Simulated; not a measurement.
Mo4+, 38 electrons, occupied as [Ar] 3d10 4s2 4p5.75 4d2 5p0.25 (fractional occupations, a model configuration).

All-electron calculation, Dirac Kohn-Sham, RPBE, spin-unpolarised, spherical densities, point nucleus; open shells are shared between the two j in proportion to 2j + 1. Program: a radial shooting solver on a logarithmic mesh with Libxc functionals.

Energy parts (eV):
part                       energy
total                 -110089.863
kinetic                114164.341
electron-nucleus      -264073.203
Hartree                 43149.877
exchange-correlation    -3330.878

Orbitals (lengths in bohr, moments of r in powers of bohr):
\begin{tabular}{lrrrr}
orbital & occ. & eigenvalue (eV) & <r^4> & small-component weight \\ \hline
1s1/2 & 2 & -19865.95 & 7.206e-06 & 2.35e-02 \\
2s1/2 & 2 & -2849.698 & 0.001333 & 4.81e-03 \\
2p1/2 & 2 & -2625.225 & 0.0008860 & 4.82e-03 \\
2p3/2 & 4 & -2518.682 & 0.0009919 & 4.66e-03 \\
3s1/2 & 2 & -527.5658 & 0.06855 & 1.28e-03 \\
3p1/2 & 2 & -442.2094 & 0.07103 & 1.23e-03 \\
3p3/2 & 4 & -424.6470 & 0.07802 & 1.19e-03 \\
3d3/2 & 4 & -274.0164 & 0.08132 & 1.07e-03 \\
3d5/2 & 6 & -270.6877 & 0.08383 & 1.06e-03 \\
4s1/2 & 2 & -113.1255 & 2.614 & 3.01e-04 \\
4p1/2 & 1.91667 & -88.2213 & 3.716 & 2.59e-04 \\
4p3/2 & 3.83333 & -85.5333 & 4.044 & 2.50e-04 \\
4d3/2 & 0.8 & -47.8836 & 11.24 & 1.64e-04 \\
4d5/2 & 1.2 & -47.5493 & 11.52 & 1.62e-04 \\
5p1/2 & 0.0833333 & -30.7311 & 114.0 & 6.12e-05 \\
5p3/2 & 0.166667 & -30.2306 & 121.1 & 5.96e-05 \\
\end{tabular}

The highest occupied level is 5p3/2 at -30.231 eV. Summed over all electrons, <r^2> = 23.37 bohr^2, which gives a Langevin (diamagnetic) susceptibility term of -18.5 x 10^-6 cm^3/mol.

Time and hardware: the calculation behind this took 0.14 s of wall time on one thread (processor not recorded).
